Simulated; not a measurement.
CNS, SMILES `N#C[S+]` (charge 1, multiplicity 3).

Cartesian coordinates (Å):
```xyz
3

N     -1.3294    -0.0014     0.0000
C     -0.1260     0.0015     0.0000
S      1.4555    -0.0002     0.0000
```
Charge +1, spin multiplicity 3.

Task: Give the CASSCF energy and the corrected energy for the program with SC-NEVPT2@CASSCF(2e,2o)/cc-pVTZ // B3LYP-D3(BJ)/def2-TZVP, with no orbitals frozen.

Result: 
| Property | Result |
|---|---|
| CASSCF energy | -489.4655 Ha |
| corrected energy | -489.9486 Ha |
